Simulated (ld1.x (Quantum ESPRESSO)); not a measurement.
# Cutoff test, francium, TM

Fr (Z = 87), norm-conserving Troullier–Martins (Kleinman–Bylander form), made with ld1.x (Quantum ESPRESSO) 7.5 (LDA (PZ), fully relativistic). Core [Xe] 4f14 5d10 6s2, reference 6p6 6d0 7s1 7p0. Waves: 7s (bound): rc 3.95 bohr; 6p (bound): rc 2.65 bohr; 6d (bound, empty): rc 4.20 bohr. Local part: the d channel. Core correction: a·sin(br)/r model core inside 2.25 bohr.

Open shells are filled in proportion to 2j + 1 (rel_dist='average').

The pseudo-atom Hamiltonian at the reference potential is diagonalised in spherical Bessel functions j_l(qr) that vanish at 20 bohr, with q² up to the cutoff. All-electron valence levels (Ry): 7s -0.1719, 6p1/2 -1.1574, 7p1/2 -0.0610, 6p3/2 -0.8179, 7p3/2 -0.0436, 6d3/2 -0.0273, 6d5/2 -0.0211.

**Question.** How do the lowest levels (Ry) of each channel move with the cutoff, and are there ghosts?

**Answer.**

| cutoff (Ry) | s #1 | s #2 | p1/2 #1 | p1/2 #2 | p3/2 #1 | p3/2 #2 | p3/2 #3 | d3/2 #1 | d5/2 #1 | d5/2 #2 | f #1 | f #2 | Σ f·Δε (mRy) |
| --- | --- | --- | --- | --- | --- | --- | --- | --- | --- | --- | --- | --- | --- |
| 8 | -0.1882 | -0.1718 | -1.1498 | -0.0604 | -0.8042 | -0.0427 | 0.0679 | -0.0229 | -0.0229 | 0.0642 | 0.0808 | 0.1906 | 70.4 |
| 12 | -0.1892 | -0.1719 | -1.1527 | -0.0605 | -0.8141 | -0.0431 | 0.0676 | -0.0229 | -0.0229 | 0.0642 | 0.0808 | 0.1906 | 24.9 |
| 18 | -0.1892 | -0.1719 | -1.1571 | -0.0607 | -0.8174 | -0.0432 | 0.0675 | -0.0229 | -0.0229 | 0.0642 | 0.0808 | 0.1906 | 3.0 |
| 21 | -0.1892 | -0.1719 | -1.1572 | -0.0607 | -0.8174 | -0.0432 | 0.0675 | -0.0229 | -0.0229 | 0.0642 | 0.0808 | 0.1906 | 2.6 |
| 30 | -0.1892 | -0.1719 | -1.1574 | -0.0607 | -0.8179 | -0.0433 | 0.0675 | -0.0229 | -0.0229 | 0.0642 | 0.0808 | 0.1906 | 0.3 |
| 40 | -0.1892 | -0.1719 | -1.1574 | -0.0607 | -0.8179 | -0.0433 | 0.0675 | -0.0229 | -0.0229 | 0.0642 | 0.0808 | 0.1906 | 0.1 |
| 400 | -0.1892 | -0.1719 | -1.1574 | -0.0607 | -0.8179 | -0.0433 | 0.0675 | -0.0229 | -0.0229 | 0.0642 | 0.0808 | 0.1906 | 0.0 |

Result: ghost state, extra bound levels that the all-electron valence spectrum of the same l lacks: s at -2.57 eV (a true bound ghost makes a file unfit for plane-wave use); 10 mRy is reached at 15 Ry and 1 mRy at 30 Ry.

3 of 6 tests not solved or not reliable.

The calculation behind this took 5 s (wall time) on one thread (processor not recorded).
